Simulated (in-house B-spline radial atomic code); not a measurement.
Whole-atom quantities along the 32-electron series, configuration [Ar] 3d10 4s2 4p2. Breit and QED terms are first order and not part of the total energy; the density at the nucleus is averaged over the nuclear charge. Computed with an all-electron radial atomic-structure program (B-spline basis): Dirac-Hartree-Fock, average of the configuration, finite nuclei.

```json
{"ion": "Au47+", "Z": "79", "E/Z² (Eh)": "-2.7998", "Σ<r²> (bohr²)": "1.2547", "n(0)/Z³ (bohr⁻³)": "3.9543", "Lamb diamagnetic shielding (ppm)": "9176.16", "repulsion over attraction": "0.075954", "Breit energy (eV)": "553.75", "self-energy (eV)": "492.24", "vacuum polarisation (eV)": "-95.481", "Dirac less non-relativistic energy (Eh)": "-1159.91"}
{"ion": "Hg48+", "Z": "80", "E/Z² (Eh)": "-2.8117", "Σ<r²> (bohr²)": "1.2121", "n(0)/Z³ (bohr⁻³)": "4.1187", "Lamb diamagnetic shielding (ppm)": "9344.85", "repulsion over attraction": "0.074897", "Breit energy (eV)": "578.11", "self-energy (eV)": "517.38", "vacuum polarisation (eV)": "-101.84", "Dirac less non-relativistic energy (Eh)": "-1228.41"}
{"ion": "Tl49+", "Z": "81", "E/Z² (Eh)": "-2.8237", "Σ<r²> (bohr²)": "1.1714", "n(0)/Z³ (bohr⁻³)": "4.2974", "Lamb diamagnetic shielding (ppm)": "9515.96", "repulsion over attraction": "0.073858", "Breit energy (eV)": "603.25", "self-energy (eV)": "543.63", "vacuum polarisation (eV)": "-108.6", "Dirac less non-relativistic energy (Eh)": "-1300.25"}
{"ion": "Pb50+", "Z": "82", "E/Z² (Eh)": "-2.8357", "Σ<r²> (bohr²)": "1.1326", "n(0)/Z³ (bohr⁻³)": "4.4813", "Lamb diamagnetic shielding (ppm)": "9689.51", "repulsion over attraction": "0.072837", "Breit energy (eV)": "629.21", "self-energy (eV)": "571.03", "vacuum polarisation (eV)": "-115.78", "Dirac less non-relativistic energy (Eh)": "-1375.51"}
{"ion": "Bi51+", "Z": "83", "E/Z² (Eh)": "-2.8477", "Σ<r²> (bohr²)": "1.0955", "n(0)/Z³ (bohr⁻³)": "4.6772", "Lamb diamagnetic shielding (ppm)": "9865.65", "repulsion over attraction": "0.071833", "Breit energy (eV)": "656.01", "self-energy (eV)": "599.63", "vacuum polarisation (eV)": "-123.41", "Dirac less non-relativistic energy (Eh)": "-1454.37"}
{"ion": "Po52+", "Z": "84", "E/Z² (Eh)": "-2.8598", "Σ<r²> (bohr²)": "1.0601", "n(0)/Z³ (bohr⁻³)": "4.8754", "Lamb diamagnetic shielding (ppm)": "10044.4", "repulsion over attraction": "0.070846", "Breit energy (eV)": "683.65", "self-energy (eV)": "629.48", "vacuum polarisation (eV)": "-131.5", "Dirac less non-relativistic energy (Eh)": "-1536.92"}
{"ion": "At53+", "Z": "85", "E/Z² (Eh)": "-2.8719", "Σ<r²> (bohr²)": "1.0262", "n(0)/Z³ (bohr⁻³)": "5.1124", "Lamb diamagnetic shielding (ppm)": "10226.2", "repulsion over attraction": "0.069873", "Breit energy (eV)": "712.2", "self-energy (eV)": "660.64", "vacuum polarisation (eV)": "-140.15", "Dirac less non-relativistic energy (Eh)": "-1623.5"}
{"ion": "Rn54+", "Z": "86", "E/Z² (Eh)": "-2.884", "Σ<r²> (bohr²)": "0.99383", "n(0)/Z³ (bohr⁻³)": "5.2837", "Lamb diamagnetic shielding (ppm)": "10410.3", "repulsion over attraction": "0.06892", "Breit energy (eV)": "741.6", "self-energy (eV)": "693.13", "vacuum polarisation (eV)": "-149.18", "Dirac less non-relativistic energy (Eh)": "-1713.72"}
{"ion": "Fr55+", "Z": "87", "E/Z² (Eh)": "-2.8963", "Σ<r²> (bohr²)": "0.96279", "n(0)/Z³ (bohr⁻³)": "5.5327", "Lamb diamagnetic shielding (ppm)": "10598", "repulsion over attraction": "0.067977", "Breit energy (eV)": "771.97", "self-energy (eV)": "727.06", "vacuum polarisation (eV)": "-158.92", "Dirac less non-relativistic energy (Eh)": "-1808.5"}
{"ion": "Ra56+", "Z": "88", "E/Z² (Eh)": "-2.9086", "Σ<r²> (bohr²)": "0.93305", "n(0)/Z³ (bohr⁻³)": "5.7851", "Lamb diamagnetic shielding (ppm)": "10788.7", "repulsion over attraction": "0.067049", "Breit energy (eV)": "803.28", "self-energy (eV)": "762.5", "vacuum polarisation (eV)": "-169.26", "Dirac less non-relativistic energy (Eh)": "-1907.61"}
{"ion": "Ac57+", "Z": "89", "E/Z² (Eh)": "-2.921", "Σ<r²> (bohr²)": "0.90452", "n(0)/Z³ (bohr⁻³)": "6.0953", "Lamb diamagnetic shielding (ppm)": "10983.2", "repulsion over attraction": "0.066132", "Breit energy (eV)": "835.61", "self-energy (eV)": "799.53", "vacuum polarisation (eV)": "-180.36", "Dirac less non-relativistic energy (Eh)": "-2011.55"}
{"ion": "Th58+", "Z": "90", "E/Z² (Eh)": "-2.9335", "Σ<r²> (bohr²)": "0.87717", "n(0)/Z³ (bohr⁻³)": "6.3277", "Lamb diamagnetic shielding (ppm)": "11180.4", "repulsion over attraction": "0.065232", "Breit energy (eV)": "868.89", "self-energy (eV)": "838.18", "vacuum polarisation (eV)": "-191.94", "Dirac less non-relativistic energy (Eh)": "-2119.7"}
{"ion": "Pa59+", "Z": "91", "E/Z² (Eh)": "-2.9461", "Σ<r²> (bohr²)": "0.85089", "n(0)/Z³ (bohr⁻³)": "6.6974", "Lamb diamagnetic shielding (ppm)": "11382.3", "repulsion over attraction": "0.064339", "Breit energy (eV)": "903.29", "self-energy (eV)": "878.61", "vacuum polarisation (eV)": "-204.57", "Dirac less non-relativistic energy (Eh)": "-2233.56"}
{"ion": "U60+", "Z": "92", "E/Z² (Eh)": "-2.9588", "Σ<r²> (bohr²)": "0.82567", "n(0)/Z³ (bohr⁻³)": "6.9287", "Lamb diamagnetic shielding (ppm)": "11586.5", "repulsion over attraction": "0.063465", "Breit energy (eV)": "938.65", "self-energy (eV)": "920.82", "vacuum polarisation (eV)": "-217.58", "Dirac less non-relativistic energy (Eh)": "-2351.59"}
```

Problem. With what power of Z does the column «self-energy (eV)» change over this range?

Solution. A fit of the logarithm of its size against log Z from Z = 79 to 92 has slope 4.11. One-loop self-energy scales as Z⁴F(Zα), where F varies slowly.

Run times: 28 timed runs behind this needed 0.04 to 1 s of wall time each (median 0.28 s), on one thread (processor not recorded).
